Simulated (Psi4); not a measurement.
CH3S (SMILES [CH2]S), doublet, geometry from GFN2-xTB.

Input for Psi4:
```
memory 2 GB

molecule mol {
0 2
  C     0.081337    1.122037   -0.125507
  S    -0.072916   -0.562038    0.133098
  H     0.801812   -0.957823   -0.794812
  H    -0.532767    1.739243    0.497872
  H     0.409589    1.478970   -1.079581
}

set basis 6-31g**
set reference uhf
set freeze_core true
set mp2_type conv
set scf_type pk
set puream true
set d_convergence 1e-8

energy('ccsd(t)')
print_variables()
```

Give the MP2 correlation energy at the level CCSD(T)/6-31G** run with Psi4.

-0.2462 Eh

What is the computed nuclear repulsion energy (CCSD(T)/6-31G**)?

51.0672 Eh

What is the computed number of basis functions (CCSD(T)/6-31G**)?

47

What coupled-cluster correlation energy (without the perturbative part) does CCSD(T)/6-31G** give?

-0.2799 Eh

Give the total energy at the level CCSD(T)/6-31G**.

-11901.3069 eV

Estimate the SCF-reference <S^2> that CCSD(T)/6-31G** returns for this input.

0.764

These values belong to the state on which the SCF converged, which isn't shown to be the lowest.
